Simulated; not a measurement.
A set of 12 reactions (hydrogenolysis), with CCSD(T)/CBS values in kJ/mol:

| reaction | ΔE |
| --- | --- |
| `[AlH2][CH]1C=COC1` + H₂ → `C1=COCC1` + `[AlH3]` | -18.1 |
| `[OH][Ga]([F])[Cl]` + H₂ → `[OH][GaH][Cl]` + H–F | 43.5 |
| `C[SiH2][SiH](Cl)Cl` + H₂ → `C[SiH2][SiH2]Cl` + HCl | 81.2 |
| `O[SiH]1C=C1F` + H₂ → `O[SiH]1C=C1` + H–F | -99.4 |
| `C=C=CCCl` + H₂ → `C=C=CC` + HCl | -81.8 |
| `[F][Ge]([F])([F])[Cl]` + H₂ → `[F][GeH]([F])[F]` + HCl | 35.1 |
| `C=CC[SiH](F)Cl` + H₂ → `C=CC` + `F[SiH2]Cl` | -8.8 |
| `SCO[SiH2]S` + H₂ → `[SiH3]OCS` + H₂S | 57.4 |
| `[CH3][AlH][O]CS` + H₂ → `[AlH2][O]CS` + CH₄ | -22.2 |
| `C[CH2][Cd][F]` + H₂ → `[CH3][Cd][F]` + CH₄ | -84.5 |
| `NC(F)=C=O` + H₂ → `NC=C=O` + H–F | -121.9 |
| `FC[C]1=[C]([SiH3])[AlH]1` + H₂ → `FC[C]1=[CH][AlH]1` + SiH₄ | 2.0 |

Isolated molecules relaxed with PBE0-D4/def2-TZVP; ΔE leaves out vibrations. CBS: MP2 limit from def2 TZ/QZ plus the TZ coupled-cluster correction, frozen cores. This one scheme is used for every species. Functionals use def2-TZVPP. B3LYP here is the variant with VWN-RPA as its local correlation; programs differ in this. def2 core potentials past Kr. For Cd, Ga, Ge outer-core shells are correlated without core-valence functions, which leaves a few kJ/mol of doubt a bond. Scalar relativity is left out up to krypton. Each species was taken in one conformer, which may not be the lowest. Close contacts that the SMILES don't draw, and that count in the energies: S···Al 2.56 Å in `[CH3][AlH][O]CS`; S···Al 2.54 Å in `[AlH2][O]CS`.

Problem. Give the mean, mean absolute and largest difference (level minus CCSD(T)/CBS, kJ/mol) for: PBE-D4, r2SCAN-D4, PBE0-D4, B3LYP-D4, ωB97X-V, ωB97M-V, PBE0, MP2/def2-TZVPP, SCS-MP2/def2-TZVPP, CCSD/def2-TZVPP, CCSD(T)/def2-TZVPP, MP2/def2-QZVPP, HF/CBS(def2), MP2/CBS(def2). (Best estimate.)

Solution. Computed: 
```
             level   mean  mean absolute  largest
            PBE-D4    8.2            8.2     26.4
         r2SCAN-D4    8.1            8.3     22.9
           PBE0-D4    2.4            3.7     14.1
          B3LYP-D4    2.7            4.9     19.0
           ωB97X-V    1.2            5.7     16.8
           ωB97M-V    2.2            3.6     14.0
              PBE0   -2.2            6.5     13.3
    MP2/def2-TZVPP    4.2            4.8     10.5
SCS-MP2/def2-TZVPP   -0.5            3.4     11.5
   CCSD/def2-TZVPP   -6.0            6.7    -12.8
CCSD(T)/def2-TZVPP   -0.9            3.4     -6.4
    MP2/def2-QZVPP    4.7            6.0     11.2
      HF/CBS(def2)  -20.0           21.0    -52.2
     MP2/CBS(def2)    5.1            7.0     12.1
```

The largest T1 diagnostic in the set is 0.016, for `NC(F)=C=O` (customary mark 0.02).

CCSD(T)/CBS is a level of theory with its own doubt, and the functionals carry their triple-zeta basis error, so these figures describe this set and don't rank the functionals.

Wall-clock times of runs on species here (2 to 13 atoms): PBE-D4/def2-TZVPP single point (32 runs), 0.1 to 6.5 s each on 2 to 4 threads, plus one NVIDIA H100 GPU for one of the runs; B3LYP-D4/def2-TZVPP single point (32 runs), 0.1 to 14 s each on 2 to 4 threads, plus one NVIDIA H100 GPU for one of the runs; CCSD(T)/def2-QZVPP single point (9 runs), 0.15 to 33 s each on 2 threads, plus one NVIDIA H100 GPU for 2 of the runs; wB97M-V/def2-TZVPP single point (32 runs), 0.15 to 27 s each on 2 to 4 threads, plus one NVIDIA H100 GPU for one of the runs; PBE0-D4/def2-TZVP relaxation (32 runs), 0.15 s to 3.6 min each on 2 to 4 threads, plus one NVIDIA H100 GPU for one of the runs; PBE0-D4/def2-TZVP vibrational analysis (27 runs), 0.15 s to 7.8 min each on 2 to 4 threads. They ran on various AMD EPYC, Arm Neoverse and Intel Xeon processors (where recorded). Some hosts and some GPUs were shared, and the program was a development build.
